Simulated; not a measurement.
C2H5BBrCl can be A, `CBC(Cl)Br`, or B, `BCC(Cl)Br`.

Calculated with an electronic-structure code (gas phase, PBE0-D4/def2-TZVP geometries, no zero-point term in ΔE). CCSD(T)/CBS adds triple-zeta CCSD(T) − MP2 to the extrapolated MP2 energy (def2 sets, frozen cores). DFT in def2-TZVPP. B3LYP here is the variant with VWN-RPA as its local correlation; programs differ in this. For Br outer-core shells are correlated without core-valence functions, which leaves a few kJ/mol of doubt a bond. Scalar relativity is left out up to krypton. One conformer a species, not always the lowest. Close contacts that the SMILES don't draw, and that count in the energies: Br···B 2.46 Å in `CBC(Cl)Br`.

(1) Which is lower in electronic energy at CCSD(T)/CBS, and by how much? (Best estimate.)

(2) Give E(B) − E(A) in kcal/mol with CCSD(T)/def2-TZVPP, CCSD/def2-TZVPP, B2PLYP, PBE-D4, PBE0-D4, B3LYP-D4, MP2/def2-TZVPP. (Best estimate.)

Largest T1 diagnostic: 0.010.

Results:

(1) Computed: A, by 13.8 kcal/mol.

(2) The program gave: CCSD(T)/def2-TZVPP 13.9, CCSD/def2-TZVPP 13.1, B2PLYP 14.1, PBE-D4 16.7, PBE0-D4 15.4, B3LYP-D4 14.5, MP2/def2-TZVPP 14.1. None reverses the order clearly.

From PBE to PBE0 (25 % exact exchange), in def2-TZVPP and without D4, E(B) − E(A) moves by −1.3 kcal/mol. In def2-TZVPP, CCSD(T) changes the Hartree–Fock value by +4.3 kcal/mol (the triples alone add +0.8 kcal/mol) and MP2 changes it by +4.5 kcal/mol.

Wall times of runs on species here (10 atoms): PBE-D4/def2-TZVPP single point (2 runs), 3 to 3.2 s each; PBE0-D4/def2-TZVPP single point (2 runs), 4.2 to 4.3 s each; B3LYP-D4/def2-TZVPP single point (2 runs), 6.5 s each; PBE0-D4/def2-TZVP relaxation (2 runs), 39 to 50 s each; CCSD(T)/def2-TZVPP single point (2 runs), 4 to 4.5 min each. They ran on 4 threads of Arm Neoverse V1. The hosts were shared, so the times are rough. The program was a development build.
